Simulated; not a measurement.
Results of a calculation; reference values are marked as such.
Sg7+, configuration [Rn] 5f13.

Code: a radial shooting solver on a logarithmic mesh with Libxc functionals. Model: scalar-relativistic Kohn-Sham, PBEsol, spin-polarised, spherical densities, finite nucleus; open shells are filled with parallel spins first (spin-orbit coupling, left out, can overturn this in heavy ions); Fermi nuclear charge, rms radius 5.97 fm (estimated from 0.836 A^(1/3) + 0.57 fm).

Energy parts (eV):
| part | energy |
|---|---|
| total | -1100272.65 |
| kinetic | 1393753.77 |
| electron-nucleus | -2867447.84 |
| Hartree | 389799.89 |
| exchange-correlation | -16378.46 |

Orbitals (lengths in bohr, moments of r in powers of bohr):
orbital,occ.,eigenvalue (eV),<r>,<r^4>
1s up,1,-165743.7,0.01087,8.806e-08
1s down,1,-165743.7,0.01087,8.806e-08
2s up,1,-32929.48,0.04560,0.00001113
2s down,1,-32929.47,0.04560,0.00001113
2p up,3,-25693.86,0.04466,0.00001217
2p down,3,-25693.85,0.04466,0.00001217
3s up,1,-8750.336,0.1184,0.0003930
3s down,1,-8750.127,0.1184,0.0003930
3p up,3,-6801.958,0.1263,0.0005382
3p down,3,-6801.731,0.1263,0.0005382
3d up,5,-5474.448,0.1159,0.0004271
3d down,5,-5474.263,0.1159,0.0004271
4s up,1,-2481.625,0.2531,0.007446
4s down,1,-2481.484,0.2531,0.007446
4p up,3,-1849.301,0.2796,0.01139
4p down,3,-1849.179,0.2796,0.01139
4d up,5,-1343.520,0.2887,0.01388
4d down,5,-1343.383,0.2887,0.01387
4f up,7,-852.3836,0.2762,0.01322
4f down,7,-852.1775,0.2761,0.01321
5s up,1,-672.7711,0.5055,0.1134
5s down,1,-672.1951,0.5054,0.1133
5p up,3,-465.5961,0.5785,0.1992
5p down,3,-464.8946,0.5784,0.1990
5d up,5,-286.4001,0.6590,0.3578
5d down,5,-285.6433,0.6590,0.3579
5f up,7,-121.2797,0.8314,1.114
5f down,6,-120.5625,0.8325,1.124
6s up,1,-180.0674,1.056,2.143
6s down,1,-179.5131,1.057,2.153
6p up,3,-126.0519,1.283,4.728
6p down,3,-125.6750,1.285,4.759

The highest occupied level is 5f down at -120.56 eV. Spin moment in Bohr magnetons: 1. The density falls to 0.001 e/bohr^3 at r = 2.70 bohr.

Time and hardware: the run behind this took 0.43 s of wall time on one thread (processor not recorded).
